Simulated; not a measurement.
All-electron atom: Pa3+ in [Rn] 5f1 6d1 (not the ground configuration).

Method: scalar-relativistic Kohn-Sham, BLYP, spin-unpolarised, spherical densities, finite nucleus; Fermi nuclear charge, rms radius 5.6995 fm; computed with a radial shooting solver on a logarithmic mesh with Libxc functionals.

Energy parts (hartree):
| part | energy |
|---|---|
| total | -27190.3742 |
| kinetic | 31796.3654 |
| electron-nucleus | -68579.8439 |
| Hartree | 10055.9262 |
| exchange-correlation | -462.8219 |

Orbitals (lengths in bohr, moments of r in powers of bohr; r(90%) holds 90 % of the orbital's charge):
| orbital | occ. | eigenvalue (hartree) | <r^4> | r(90%) |
|---|---|---|---|---|
| 1s | 2 | -4149.914 | 2.077e-07 | 0.0257 |
| 2s | 2 | -773.6014 | 0.00002860 | 0.0910 |
| 2p | 6 | -645.7208 | 0.00002573 | 0.0885 |
| 3s | 2 | -195.3236 | 0.001010 | 0.221 |
| 3p | 6 | -159.7020 | 0.001194 | 0.231 |
| 3d | 10 | -128.1565 | 0.0009207 | 0.217 |
| 4s | 2 | -50.13092 | 0.02056 | 0.466 |
| 4p | 6 | -38.48223 | 0.02841 | 0.506 |
| 4d | 10 | -26.54455 | 0.03592 | 0.539 |
| 4f | 14 | -13.82581 | 0.04251 | 0.562 |
| 5s | 2 | -11.81170 | 0.3780 | 0.962 |
| 5p | 6 | -8.22969 | 0.6219 | 1.09 |
| 5d | 10 | -4.40388 | 1.294 | 1.31 |
| 5f | 1 | -1.00796 | 11.55 | 2.26 |
| 6s | 2 | -2.59931 | 8.580 | 2.10 |
| 6p | 6 | -1.70721 | 18.83 | 2.56 |
| 6d | 1 | -0.85404 | 80.87 | 3.72 |

The highest occupied level is 6d at -23.239 eV. Summed over all electrons, <r^2> = 55.76 bohr^2, which gives a Langevin (diamagnetic) susceptibility term of -44.2 x 10^-6 cm^3/mol. The electron density at the nucleus is 6.301e+06 e/bohr^3 (large components only). The density falls to 0.001 e/bohr^3 at r = 3.87 bohr.

Timing: the run behind this took 0.14 s of wall time on one thread (processor not recorded).
